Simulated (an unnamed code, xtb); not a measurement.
Relative energy of two isomers of C6H9P

We compare X, `CC1C=CPC=C1`, a singlet, with Y, `CC1=CP(C)C=C1`, a singlet. Both are isolated molecules in the gas phase, relaxed with B3LYP-D3(BJ)/def2-SVP.

Quicker runs give these differences E(Y) − E(X): GFN2-xTB −0.327 eV; HF/STO-3G −0.515 eV (at GFN2-xTB geometries); r2SCAN-D4/def2-SVP −0.545 eV (at GFN2-xTB geometries).

Task: Estimate E(Y) − E(X) at the level CCSD(T)/def2-SVP + ΔMP2/def2-TZVPP.

Result: Calculated at CCSD(T)/def2-SVP + ΔMP2/def2-TZVPP: E(Y) − E(X) = −0.488 eV, so structure Y lies lower.

How the difference moves with the method:

```csv
level,geometry,E(Y) − E(X) (eV),departure from the last row (eV),"job, with rough time for the two"
GFN2-xTB,GFN2-xTB,−0.327,+0.161,optimisation
HF/STO-3G,GFN2-xTB,−0.515,−0.027,"single point, 0.4 s"
r2SCAN-D4/def2-SVP,GFN2-xTB,−0.545,−0.057,"single point, 4.2 s"
B3LYP-D3(BJ)/def2-SVP,B3LYP-D3(BJ)/def2-SVP,−0.420,+0.069,"optimisation, 70 s"
HF/def2-SVP,B3LYP-D3(BJ)/def2-SVP,−0.307,+0.181,part of the CCSD(T) run
MP2/def2-SVP,B3LYP-D3(BJ)/def2-SVP,−0.513,−0.025,part of the CCSD(T) run
CCSD(T)/def2-SVP,B3LYP-D3(BJ)/def2-SVP,−0.371,+0.117,single point
CCSD(T)/def2-SVP + ΔMP2/def2-TZVPP,B3LYP-D3(BJ)/def2-SVP,−0.488,,"single point, 83 s"
```

As drawn, Y has 1 C–P, 1 C–H in place of 1 C–C, 1 P–H. Structure X has a 6-membered ring, Y a 5-membered ring.

The levels shown agree on the order. The largest departure from CCSD(T)/def2-SVP + ΔMP2/def2-TZVPP is that of HF/def2-SVP, 0.181 eV. The last row adds to CCSD(T) the change of the MP2 difference between the two basis sets, here −0.117 eV.

With thermal terms from frequencies at re-optimised GFN2-xTB minima (ideal gas, soft modes damped towards free rotors, one conformer each, 298.15 K, 1 atm): the zero-point term adds +0.006 eV; ΔH is −0.459 and ΔG −0.510 eV.

The correlated steps freeze 11 core orbitals. Programs: unnamed code, xtb 6.7.1; the last row on 4 threads of Arm Neoverse V1 on a shared host.

Wall time of the runs with 16 atoms in the input: unnamed code (10 runs), 0.2 to 42 s each. They ran on 4 threads of Arm Neoverse V1. The machines were shared, and the unnamed code was a development build.
